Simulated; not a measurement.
Species: Tc2+. Configuration: [Ar] 3d10 4s2 4p5.75 4d5.25 (fractional occupations, a model configuration). All-electron calculation, Dirac Kohn-Sham, PBE, spin-unpolarised, spherical densities, finite nucleus; open shells fill j = l - 1/2 first; Fermi nuclear charge, rms radius 4.4112 fm. Program: a radial shooting solver on a logarithmic mesh with Libxc functionals.

Unscreened Slater integrals over Kohn-Sham orbitals (eV). Large and small components are both included.

F0(4d5/2,4d5/2): 15.269
F2(4d5/2,4d5/2): 7.6008
F4(4d5/2,4d5/2): 4.9463
F0(4d5/2,4d3/2): 15.342
F2(4d5/2,4d3/2): 7.6370
G2(4d5/2,4d3/2): 7.6344
G4(4d5/2,4d3/2): 4.9688
F0(4d5/2,4p3/2): 17.425
F2(4d5/2,4p3/2): 8.4511
G1(4d5/2,4p3/2): 10.506
G3(4d5/2,4p3/2): 6.3933
F0(4d5/2,4p1/2): 17.574
G3(4d5/2,4p1/2): 6.3153
F0(4d3/2,4d3/2): 15.416
F2(4d3/2,4d3/2): 7.6747
F0(4d3/2,4p3/2): 17.534
F2(4d3/2,4p3/2): 8.5344
G1(4d3/2,4p3/2): 10.640
G3(4d3/2,4p3/2): 6.4764
F0(4d3/2,4p1/2): 17.686
G1(4d3/2,4p1/2): 10.529
F0(4p3/2,4p3/2): 20.778
F2(4p3/2,4p3/2): 10.914
F0(4p3/2,4p1/2): 21.038
G2(4p3/2,4p1/2): 11.028
F0(4p1/2,4p1/2): 21.311

The calculation behind this took 0.12 s of wall time on one thread (processor not recorded).
